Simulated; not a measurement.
A set of 12 reactions (redistribution), with CCSD(T)/CBS values in kJ/mol:

```
                                                                                       reaction      ΔE
                            `CC[O][AlH2]` + `Br[Si]1(I)C=N1` → `CC[O][AlH][I]` + `Br[SiH]1C=N1`   -85.8
         `BOC[SiH2]Cl` + `O[SiH](O)/C=[CH]\[GeH3]` → `O[SiH](O)/C=C\[SiH2]Cl` + `BO[CH2][GeH3]`    -9.9
                                                  `CBP` + `C#CB[SiH2]C` → `C#CBBC` + `C[SiH2]P`     0.2
                                `N#C[Si](F)(F)F` + `[CH3][ZnH]` → `C[Si](F)(F)C#N` + `[F][ZnH]`    23.4
`[CH3][Al]([CH3])[CH2]F` + `[F][In]([Br])[Br]` → `[CH3][Al]([F])[CH2]F` + `[CH3][In]([Br])[Br]`  -148.9
            `F[CH](S)[AlH][SiH3]` + `C[SiH2]B[SiH3]` → `[SiH3][BH][AlH][SiH3]` + `C[SiH2]C(F)S`    15.5
                         `[BH2][GeH2][CH3]` + `CN[SiH](O)O` → `[BH2][GeH2][OH]` + `CN[SiH](C)O`    78.6
            `[BH2][SnH2][CH3]` + `[F][Ga]([F])[SiH3]` → `[CH3][SnH2][BH][SiH3]` + `[F][GaH][F]`    36.2
                                           `CBP` + `F[SiH2][AlH2]` → `C[BH][AlH2]` + `F[SiH2]P`    35.9
                      `N[SiH2][O][GeH3]` + `C=N[SiH](N)O` → `C=[N][GeH3]` + `N[SiH2]O[SiH](N)O`   -50.4
                                            `CBP` + `F[SiH2]O[SiH3]` → `F[SiH2]OP` + `CB[SiH3]`   168.7
                                 `NB([SiH3])CF` + `C[BH][SbH2]` → `N[B]([SiH3])[SbH2]` + `CBCF`     2.3
```

Gas-phase electronic energies from the program, PBE0-D4/def2-TZVP geometries. CBS: MP2 limit from def2 TZ/QZ plus the TZ coupled-cluster correction, frozen cores. Double bonds are as drawn, so ΔE can hold a change between cis and trans. Functionals use def2-TZVPP. B3LYP here is the variant with VWN-RPA as its local correlation; programs differ in this. Elements past krypton have def2 core potentials. For Br, Ga, Ge, I, In, Sb, Sn outer-core shells are correlated without core-valence functions, which leaves a few kJ/mol of doubt a bond. Scalar relativity is left out up to krypton. One conformer a species, not always the lowest. Close contacts that the SMILES don't draw, and that count in the energies: Al···S 2.55 Å in `F[CH](S)[AlH][SiH3]`.

(1) Give the mean, mean absolute and largest difference (level minus CCSD(T)/CBS, kJ/mol) for: r2SCAN-D4, B3LYP-D4, B2PLYP, r2SCAN, B3LYP, MP2/def2-TZVPP, SCS-MP2/def2-TZVPP, CCSD(T)/def2-TZVPP, HF/def2-QZVPP, MP2/def2-QZVPP, SCS-MP2/def2-QZVPP, HF/CBS(def2), MP2/CBS(def2), CCSD/CBS(def2). (Estimate.)

The largest T1 diagnostic in the set is 0.018, for `[F][ZnH]` (customary mark 0.02).

CCSD(T)/CBS is a level of theory with its own doubt, and the functionals carry their triple-zeta basis error, so these figures describe this set and don't rank the functionals.

## Answers

(1) Computed: 
| level | mean | mean absolute | largest |
| --- | --- | --- | --- |
| r2SCAN-D4 | 0.8 | 2.4 | 7.2 |
| B3LYP-D4 | -0.3 | 2.5 | -6.0 |
| B2PLYP | 0.6 | 1.9 | 5.1 |
| r2SCAN | 1.0 | 2.2 | 6.8 |
| B3LYP | 0.4 | 3.5 | 8.2 |
| MP2/def2-TZVPP | 0.7 | 2.9 | -12.2 |
| SCS-MP2/def2-TZVPP | 0.1 | 2.3 | -7.7 |
| CCSD(T)/def2-TZVPP | 0.0 | 1.8 | 6.0 |
| HF/def2-QZVPP | -0.8 | 6.1 | -16.7 |
| MP2/def2-QZVPP | 0.7 | 2.7 | -9.2 |
| SCS-MP2/def2-QZVPP | 0.0 | 2.1 | -4.8 |
| HF/CBS(def2) | -0.8 | 6.2 | -16.8 |
| MP2/CBS(def2) | 0.7 | 2.7 | 9.2 |
| CCSD/CBS(def2) | -0.5 | 1.4 | -3.6 |

Wall-clock times of runs on species here (3 to 14 atoms): PBE0-D4/def2-TZVPP single point (46 runs), 0.65 to 7.5 s each on 2 to 4 threads, plus one NVIDIA H100 GPU for 3 of the runs; B3LYP-D4/def2-TZVPP single point (46 runs), 0.95 to 13 s each on 2 to 4 threads, plus one NVIDIA H100 GPU for 3 of the runs; MP2/def2-QZVPP single point (43 runs), 3.5 to 75 s each on 2 to 4 threads, plus one NVIDIA H100 GPU for 3 of the runs; PBE0-D4/def2-TZVP relaxation (46 runs), 3.7 s to 3.9 min each on 2 to 4 threads, plus one NVIDIA H100 GPU for 3 of the runs; CCSD(T)/def2-TZVPP single point (44 runs), 3.2 s to 9.9 min each on 2 to 4 threads, plus one NVIDIA H100 GPU for 3 of the runs; PBE0-D4/def2-TZVP vibrational analysis (31 runs), 9 s to 7.4 min each on 2 to 4 threads. They ran on various AMD EPYC, Arm Neoverse and Intel Xeon processors (where recorded). Some hosts and some GPUs were shared, so the times are rough. The program was a development build.
